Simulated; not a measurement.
By single points with PBE-D3(BJ)/def2-SVP it is the lowest of the spin states computed. This state lies 2.15 eV below the relaxed state of multiplicity 3. def2 core potentials replace the inner electrons of I.

Species: C20H20Cu4I4N4 with the pieces (SMILES) c1ccncc1 (charge 0, multiplicity 1).

Computed with PBE-D3(BJ)/def2-SVP. No frequencies were computed at this level.

Input:
```yaml
crystal:
  periodic: [false, false, false]
  atoms:
    - { symbol: Cu, position_ang: [1.081329, 1.153488, 1.17124] }
    - { symbol: Cu, position_ang: [1.077259, -1.171806, -1.165308] }
    - { symbol: Cu, position_ang: [-1.241034, 1.168428, -1.136425] }
    - { symbol: Cu, position_ang: [-1.251171, -1.168677, 1.132294] }
    - { symbol: I, position_ang: [-1.549154, -1.478918, -1.492403] }
    - { symbol: I, position_ang: [-1.54812, 1.476089, 1.48735] }
    - { symbol: I, position_ang: [1.372318, -1.457968, 1.500506] }
    - { symbol: I, position_ang: [1.382972, 1.440456, -1.493978] }
    - { symbol: C, position_ang: [3.946242, 3.726907, 3.813989] }
    - { symbol: C, position_ang: [4.325736, 3.335755, 2.538652] }
    - { symbol: C, position_ang: [3.420417, 2.637631, 1.760876] }
    - { symbol: N, position_ang: [2.202345, 2.327656, 2.188833] }
    - { symbol: C, position_ang: [1.833139, 2.703607, 3.407481] }
    - { symbol: C, position_ang: [2.671278, 3.404718, 4.254767] }
    - { symbol: H, position_ang: [4.627343, 4.273691, 4.448693] }
    - { symbol: H, position_ang: [5.304751, 3.567871, 2.150839] }
    - { symbol: H, position_ang: [3.669937, 2.321619, 0.757172] }
    - { symbol: H, position_ang: [0.827966, 2.438701, 3.70553] }
    - { symbol: H, position_ang: [2.330072, 3.692005, 5.236503] }
    - { symbol: C, position_ang: [3.966845, -3.698171, -3.822561] }
    - { symbol: C, position_ang: [2.679277, -3.40979, -4.249659] }
    - { symbol: C, position_ang: [1.832846, -2.728471, -3.394366] }
    - { symbol: N, position_ang: [2.205523, -2.340743, -2.180591] }
    - { symbol: C, position_ang: [3.43576, -2.619103, -1.765369] }
    - { symbol: C, position_ang: [4.350055, -3.295143, -2.551941] }
    - { symbol: H, position_ang: [4.654903, -4.228434, -4.463752] }
    - { symbol: H, position_ang: [2.334516, -3.707592, -5.226996] }
    - { symbol: H, position_ang: [0.818226, -2.48958, -3.682381] }
    - { symbol: H, position_ang: [3.687834, -2.295184, -0.764831] }
    - { symbol: H, position_ang: [5.339, -3.50146, -2.174822] }
    - { symbol: C, position_ang: [-3.767534, 3.950898, -3.911663] }
    - { symbol: C, position_ang: [-3.496877, 2.643476, -4.287226] }
    - { symbol: C, position_ang: [-2.79987, 1.831486, -3.411704] }
    - { symbol: N, position_ang: [-2.380127, 2.256055, -2.225865] }
    - { symbol: C, position_ang: [-2.640069, 3.505681, -1.860476] }
    - { symbol: C, position_ang: [-3.330428, 4.388471, -2.670339] }
    - { symbol: H, position_ang: [-4.30986, 4.612639, -4.570234] }
    - { symbol: H, position_ang: [-3.820529, 2.257361, -5.240608] }
    - { symbol: H, position_ang: [-2.574317, 0.803078, -3.659149] }
    - { symbol: H, position_ang: [-2.288156, 3.802498, -0.881994] }
    - { symbol: H, position_ang: [-3.521086, 5.394749, -2.332964] }
    - { symbol: C, position_ang: [-3.747756, -3.966911, 3.914482] }
    - { symbol: C, position_ang: [-3.472433, -4.333659, 2.605662] }
    - { symbol: C, position_ang: [-2.790772, -3.443867, 1.796021] }
    - { symbol: N, position_ang: [-2.391336, -2.252192, 2.223519] }
    - { symbol: C, position_ang: [-2.656795, -1.894798, 3.474355] }
    - { symbol: C, position_ang: [-3.331566, -2.719484, 4.35536] }
    - { symbol: H, position_ang: [-4.277879, -4.636569, 4.574983] }
    - { symbol: H, position_ang: [-3.780372, -5.290871, 2.216251] }
    - { symbol: H, position_ang: [-2.561497, -3.685908, 0.767225] }
    - { symbol: H, position_ang: [-2.322532, -0.910413, 3.772161] }
    - { symbol: H, position_ang: [-3.526617, -2.389002, 5.36306] }
basis:
  gaussian: { orbitals: def2-svp }
hamiltonian:
  xc: pbe
  dispersion: d3bj
relax:
  max_steps: 150
  f_tol: 0.02
scf:
  lower_state_search: light
```

Output:

```
[...]
these checks for a lower state are left out or cut short: starts, cluster_reference, orbital_swaps, neighbouring_geometries, increment
7808 factors; their error is unknown
mean field -237898.90307624 eV, -8742.6234343835 hartree, gradient 2.4e-5 eV, S^2 0.000000; 0 other end points of the search recorded, 0 dependent functions left out
reference -237898.90317991 eV, -8742.6234381936 hartree; 192, 192 occupied and 472, 472 virtual orbitals, 7808 factors
relax step  30: F+E_penalty+E_count = -237901.84759744 eV  Δ(F+E_penalty+E_count) = -1.992e-3 eV  max|allowed force component| = 2.721e-2 eV/Å  Δτ_max = 0.0148 Å  (40 SCF iters, accepted)
these checks for a lower state are left out or cut short: starts, cluster_reference, orbital_swaps, neighbouring_geometries, increment
7808 factors; their error is unknown
mean field -237898.90342543 eV, -8742.6234472162 hartree, gradient 2.5e-5 eV, S^2 0.000000; 0 other end points of the search recorded, 0 dependent functions left out
reference -237898.90352910 eV, -8742.6234510261 hartree; 192, 192 occupied and 472, 472 virtual orbitals, 7808 factors
relax step  31: F+E_penalty+E_count = -237901.84832069 eV  Δ(F+E_penalty+E_count) = -7.233e-4 eV  max|allowed force component| = 2.940e-3 eV/Å  Δτ_max = 0.0246 Å  (39 SCF iters, accepted)
these checks for a lower state are left out or cut short: starts, cluster_reference, orbital_swaps, neighbouring_geometries, increment
7808 factors; their error is unknown
mean field evaluation 256: about -237898.9044 eV, gradient 2.1e-5 eV
mean field -237898.90443346 eV, -8742.6234842607 hartree, gradient 2.1e-5 eV, S^2 0.000000; 0 other end points of the search recorded, 0 dependent functions left out
reference -237898.90453721 eV, -8742.6234880734 hartree; 192, 192 occupied and 472, 472 virtual orbitals, 7808 factors
relax step  32: F+E_penalty+E_count = -237901.84989642 eV  Δ(F+E_penalty+E_count) = -1.576e-3 eV  max|allowed force component| = 4.487e-2 eV/Å  Δτ_max = 0.1094 Å  (36 SCF iters, accepted)
these checks for a lower state are left out or cut short: starts, cluster_reference, orbital_swaps, neighbouring_geometries, increment
7808 factors; their error is unknown
mean field -237898.90313176 eV, -8742.6234364240 hartree, gradient 1.8e-5 eV, S^2 0.000000; 0 other end points of the search recorded, 0 dependent functions left out
reference -237898.90323569 eV, -8742.6234402432 hartree; 192, 192 occupied and 472, 472 virtual orbitals, 7808 factors
relax step  33: F+E_penalty+E_count = -237901.84919389 eV  Δ(F+E_penalty+E_count) = +7.025e-4 eV  max|allowed force component| = 1.467e-1 eV/Å  Δτ_max = 0.1950 Å  (37 SCF iters, rejected (line search))
these checks for a lower state are left out or cut short: starts, cluster_reference, orbital_swaps, neighbouring_geometries, increment
7808 factors; their error is unknown
mean field -237898.90537756 eV, -8742.6235189557 hartree, gradient 1.9e-5 eV, S^2 0.000000; 0 other end points of the search recorded, 0 dependent functions left out
reference -237898.90548137 eV, -8742.6235227706 hartree; 192, 192 occupied and 472, 472 virtual orbitals, 7808 factors
relax step  34: F+E_penalty+E_count = -237901.85120362 eV  Δ(F+E_penalty+E_count) = -1.307e-3 eV  max|allowed force component| = 3.268e-2 eV/Å  Δτ_max = 0.0941 Å  (36 SCF iters, accepted)
these checks for a lower state are left out or cut short: starts, cluster_reference, orbital_swaps, neighbouring_geometries, increment
7808 factors; their error is unknown
mean field -237898.90611990 eV, -8742.6235462359 hartree, gradient 2.0e-5 eV, S^2 0.000000; 0 other end points of the search recorded, 0 dependent functions left out
reference -237898.90622378 eV, -8742.6235500534 hartree; 192, 192 occupied and 472, 472 virtual orbitals, 7808 factors
relax step  35: F+E_penalty+E_count = -237901.85220062 eV  Δ(F+E_penalty+E_count) = -9.970e-4 eV  max|allowed force component| = 5.784e-2 eV/Å  Δτ_max = 0.0976 Å  (36 SCF iters, accepted)
these checks for a lower state are left out or cut short: starts, cluster_reference, orbital_swaps, neighbouring_geometries, increment
7808 factors; their error is unknown
mean field -237898.90660408 eV, -8742.6235640295 hartree, gradient 1.8e-5 eV, S^2 0.000000; 0 other end points of the search recorded, 0 dependent functions left out
reference -237898.90670807 eV, -8742.6235678510 hartree; 192, 192 occupied and 472, 472 virtual orbitals, 7808 factors
relax step  36: F+E_penalty+E_count = -237901.85266947 eV  Δ(F+E_penalty+E_count) = -4.688e-4 eV  max|allowed force component| = 8.319e-2 eV/Å  Δτ_max = 0.1141 Å  (37 SCF iters, accepted)
these checks for a lower state are left out or cut short: starts, cluster_reference, orbital_swaps, neighbouring_geometries, increment
7808 factors; their error is unknown
mean field evaluation 288: about -237898.9061 eV, gradient 7.5e-1 eV
mean field -237898.90729895 eV, -8742.6235895654 hartree, gradient 2.5e-5 eV, S^2 0.000000; 0 other end points of the search recorded, 0 dependent functions left out
reference -237898.90740293 eV, -8742.6235933866 hartree; 192, 192 occupied and 472, 472 virtual orbitals, 7808 factors
relax step  37: F+E_penalty+E_count = -237901.85331622 eV  Δ(F+E_penalty+E_count) = -6.468e-4 eV  max|allowed force component| = 7.364e-2 eV/Å  Δτ_max = 0.0104 Å  (40 SCF iters, accepted)
these checks for a lower state are left out or cut short: starts, cluster_reference, orbital_swaps, neighbouring_geometries, increment
7808 factors; their error is unknown
mean field -237898.90803022 eV, -8742.6236164392 hartree, gradient 2.5e-5 eV, S^2 0.000000; 0 other end points of the search recorded, 0 dependent functions left out
reference -237898.90813419 eV, -8742.6236202598 hartree; 192, 192 occupied and 472, 472 virtual orbitals, 7808 factors
relax step  38: F+E_penalty+E_count = -237901.85408784 eV  Δ(F+E_penalty+E_count) = -7.716e-4 eV  max|allowed force component| = 1.922e-3 eV/Å  Δτ_max = 0.0197 Å  (39 SCF iters, accepted)
these checks for a lower state are left out or cut short: starts, cluster_reference, orbital_swaps, neighbouring_geometries, increment
7808 factors; their error is unknown
mean field -237898.90877840 eV, -8742.6236439340 hartree, gradient 2.5e-5 eV, S^2 0.000000; 0 other end points of the search recorded, 0 dependent functions left out
reference -237898.90888242 eV, -8742.6236477570 hartree; 192, 192 occupied and 472, 472 virtual orbitals, 7808 factors
relax step  39: F+E_penalty+E_count = -237901.85474073 eV  Δ(F+E_penalty+E_count) = -6.529e-4 eV  max|allowed force component| = 9.648e-3 eV/Å  Δτ_max = 0.0749 Å  (37 SCF iters, accepted)
these checks for a lower state are left out or cut short: starts, cluster_reference, orbital_swaps, neighbouring_geometries, increment
7808 factors; their error is unknown
mean field -237898.90924601 eV, -8742.6236611186 hartree, gradient 1.4e-5 eV, S^2 0.000000; 0 other end points of the search recorded, 0 dependent functions left out
reference -237898.90935024 eV, -8742.6236649488 hartree; 192, 192 occupied and 472, 472 virtual orbitals, 7808 factors
relax step  40: F+E_penalty+E_count = -237901.85454377 eV  Δ(F+E_penalty+E_count) = +1.970e-4 eV  max|allowed force component| = 7.563e-2 eV/Å  Δτ_max = 0.1950 Å  (37 SCF iters, rejected (line search))
these checks for a lower state are left out or cut short: starts, cluster_reference, orbital_swaps, neighbouring_geometries, increment
7808 factors; their error is unknown
mean field evaluation 320: about -237898.9097 eV, gradient 2.5e-5 eV
mean field -237898.90969205 eV, -8742.6236775103 hartree, gradient 2.5e-5 eV, S^2 0.000000; 0 other end points of the search recorded, 0 dependent functions left out
reference -237898.90979617 eV, -8742.6236813366 hartree; 192, 192 occupied and 472, 472 virtual orbitals, 7808 factors
relax step  41: F+E_penalty+E_count = -237901.85543987 eV  Δ(F+E_penalty+E_count) = -6.991e-4 eV  max|allowed force component| = 1.600e-2 eV/Å  Δτ_max = 0.0947 Å  (37 SCF iters, accepted)
7808 factors; their error is unknown
mean field evaluation 352: about -237898.9097 eV, gradient 1.8e-3 eV
mean field -237898.90969205 eV, -8742.6236775103 hartree, gradient 2.5e-5 eV, S^2 0.000000; 1 other end points of the search recorded, 0 dependent functions left out
reference -237898.90979617 eV, -8742.6236813366 hartree; 192, 192 occupied and 472, 472 virtual orbitals, 7808 factors
Total energy: -237901.85554399 eV, -8742.7319355724 hartree
Atom 0 at     0.770467     1.054082     0.694361 Å, force     0.003055     0.001766     0.004962 eV/Å
Atom 1 at     0.884679    -0.993081    -0.771255 Å, force     0.001942    -0.000062    -0.002638 eV/Å
Atom 2 at    -0.869964     0.765756    -1.198839 Å, force     0.002221    -0.004700    -0.001914 eV/Å
Atom 3 at    -1.038135    -0.705957     0.834492 Å, force     0.001406     0.003402     0.002388 eV/Å
Atom 4 at    -1.609955    -1.773316    -1.687526 Å, force    -0.000287     0.000749    -0.000505 eV/Å
Atom 5 at    -1.765497     1.816028     1.351167 Å, force    -0.000387    -0.001034     0.000801 eV/Å
Atom 6 at     1.491551    -1.481643     1.765533 Å, force    -0.000473    -0.000136    -0.000045 eV/Å
Atom 7 at     1.655537     1.558118    -1.807843 Å, force    -0.000627     0.000199    -0.000514 eV/Å
Atom 8 at     3.698559     3.278165     3.818604 Å, force    -0.000217     0.000289     0.000555 eV/Å
Atom 9 at     4.107882     3.063708     2.494284 Å, force    -0.001000    -0.000256    -0.000042 eV/Å
Atom 10 at     3.208846     2.478030     1.595110 Å, force     0.005180     0.002065     0.001390 eV/Å
Atom 11 at     1.960516     2.113137     1.954073 Å, force    -0.005647    -0.003708    -0.004902 eV/Å
Atom 12 at     1.564291     2.319487     3.228056 Å, force     0.001172     0.001227     0.002090 eV/Å
Atom 13 at     2.399864     2.898918     4.189493 Å, force     0.000871     0.000338    -0.000488 eV/Å
Atom 14 at     4.381563     3.734426     4.551266 Å, force     0.000292     0.000258    -0.000344 eV/Å
Atom 15 at     5.115165     3.344704     2.153886 Å, force     0.000022    -0.000051    -0.000532 eV/Å
Atom 16 at     3.477896     2.289260     0.542029 Å, force    -0.001455    -0.000526    -0.000288 eV/Å
Atom 17 at     0.533266     2.008067     3.464526 Å, force     0.000130     0.000044    -0.000432 eV/Å
Atom 18 at     2.031213     3.046980     5.214941 Å, force    -0.000212     0.000084    -0.000160 eV/Å
Atom 19 at     3.863557    -3.433597    -3.681331 Å, force    -0.002510     0.001075    -0.002603 eV/Å
Atom 20 at     2.769939    -2.716882    -4.190504 Å, force     0.001366    -0.000883     0.002528 eV/Å
Atom 21 at     1.921691    -2.053598    -3.296955 Å, force     0.003277    -0.002180    -0.002480 eV/Å
Atom 22 at     2.115661    -2.079354    -1.960749 Å, force    -0.002693     0.002668     0.005061 eV/Å
Atom 23 at     3.165679    -2.768381    -1.468882 Å, force     0.005454    -0.004029    -0.003243 eV/Å
Atom 24 at     4.062861    -3.458805    -2.293192 Å, force    -0.003905     0.002435     0.001175 eV/Å
Atom 25 at     4.550765    -3.964808    -4.357461 Å, force    -0.001497     0.000523     0.000506 eV/Å
Atom 26 at     2.570704    -2.666852    -5.270835 Å, force     0.001260    -0.000916     0.000904 eV/Å
Atom 27 at     1.048311    -1.477890    -3.643702 Å, force     0.003080    -0.001578     0.002647 eV/Å
Atom 28 at     3.273924    -2.754159    -0.370644 Å, force    -0.003388     0.002190    -0.000457 eV/Å
Atom 29 at     4.905087    -4.006369    -1.845360 Å, force    -0.003234     0.001559    -0.002068 eV/Å
Atom 30 at    -3.863055     3.757500    -3.507561 Å, force     0.000658    -0.001714     0.000745 eV/Å
Atom 31 at    -4.201629     2.406129    -3.343421 Å, force     0.004418     0.003364     0.001791 eV/Å
Atom 32 at    -3.284436     1.550111    -2.722292 Å, force    -0.001100     0.001657    -0.000315 eV/Å
Atom 33 at    -2.083714     1.976060    -2.277165 Å, force    -0.001837     0.002866    -0.001037 eV/Å
Atom 34 at    -1.755643     3.276654    -2.434393 Å, force    -0.004263    -0.004852    -0.000946 eV/Å
Atom 35 at    -2.614377     4.198232    -3.043884 Å, force    -0.001353    -0.000023    -0.000641 eV/Å
Atom 36 at    -4.562404     4.457284    -3.989975 Å, force     0.001329     0.000462     0.000731 eV/Å
Atom 37 at    -5.167838     2.011410    -3.690351 Å, force     0.004117     0.002862     0.001910 eV/Å
Atom 38 at    -3.499046     0.478796    -2.568892 Å, force     0.003572     0.002463     0.001558 eV/Å
Atom 39 at    -0.761407     3.568771    -2.057409 Å, force    -0.004172    -0.002643    -0.001492 eV/Å
Atom 40 at    -2.301853     5.247430    -3.149039 Å, force    -0.003315    -0.003179    -0.000959 eV/Å
Atom 41 at    -3.508115    -3.700266     3.705742 Å, force     0.010030    -0.005698    -0.014402 eV/Å
Atom 42 at    -2.662702    -4.184181     2.694856 Å, force    -0.010593     0.008867     0.013555 eV/Å
Atom 43 at    -1.998324    -3.267098     1.872874 Å, force    -0.003789     0.000557     0.006008 eV/Å
Atom 44 at    -2.143296    -1.931639     2.014131 Å, force    -0.009711     0.006584     0.013161 eV/Å
Atom 45 at    -2.957152    -1.464448     2.983572 Å, force     0.005958    -0.012969    -0.009899 eV/Å
Atom 46 at    -3.656897    -2.312979     3.850701 Å, force     0.004261    -0.001699    -0.005464 eV/Å
Atom 47 at    -4.043181    -4.394991     4.371204 Å, force     0.003107    -0.000206    -0.004899 eV/Å
Atom 48 at    -2.512943    -5.262793     2.540033 Å, force    -0.004836     0.007385     0.005916 eV/Å
Atom 49 at    -1.322400    -3.594052     1.065583 Å, force    -0.011998     0.011233     0.015595 eV/Å
Atom 50 at    -3.037741    -0.365778     3.051746 Å, force     0.004873    -0.005171    -0.006265 eV/Å
Atom 51 at    -4.307772    -1.884028     4.627399 Å, force     0.011443    -0.010957    -0.016000 eV/Å
Dipole moment:     0.053186    -0.037622     0.076563 e Å
```

Cost: very roughly 80 core-minutes.
